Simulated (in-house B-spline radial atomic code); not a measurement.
A run on Ga- that did not converge. Method: scalar-relativistic (X2C) TPSSh, spin-polarised, spherical fractional occupations, exact exchange averaged over the configuration, Fermi nucleus of rms radius 3.9973 fm; computed with an all-electron radial atomic-structure program (B-spline basis).

Command:
```bash
python run_scf.py task.json out
```
Settings (nuclear radius in fm, mass in u):
```
Z                31
configuration    [Ar] 3d10 4s2 4p2
hamiltonian      x2c
method           tpssh
spin_polarised   True
nucleus          fermi
rms_radius       3.9973
atomic_mass      68.92557
speed_of_light   137.035999084
exact_exchange   averaged over the configuration
```

First and last ten iterations of the last attempt (damped for 15 steps, keeping 80 % of the old Fock matrix, then DIIS):
```
 iter        energy (Eh)    residual
    1       -1943.659781    4.75e-02
    2       -1943.730076    4.25e-02
    3       -1943.793545    2.93e-02
    4       -1943.826154    2.10e-02
    5       -1943.844913    1.44e-02
    6       -1943.856116    9.74e-03
    7       -1943.862803    6.40e-03
    8       -1943.866783    3.90e-03
    9       -1943.871185    1.69e-03
   10       -1943.657624    2.57e-02
  111       -1943.873746    8.26e-04
  112       -1943.745415    1.77e-02
  113       -1943.764755    1.60e-02
  114       -1943.874207    5.90e-04
  115       -1943.872668    2.10e-03
  116       -1943.867980    3.96e-03
  117       -1943.868875    3.71e-03
  118       -1943.871481    2.75e-03
  119       -1943.873738    1.39e-03
  120       -1943.871836    2.42e-03
 not converged after 120 iterations
```

The smallest residual met was 5.9e-04; the threshold is about 3e-07. No energy from this run should be used. Run time, properties included: 4.1 s on 1 thread of Intel(R) Xeon(R) 6975P-C (shared host).
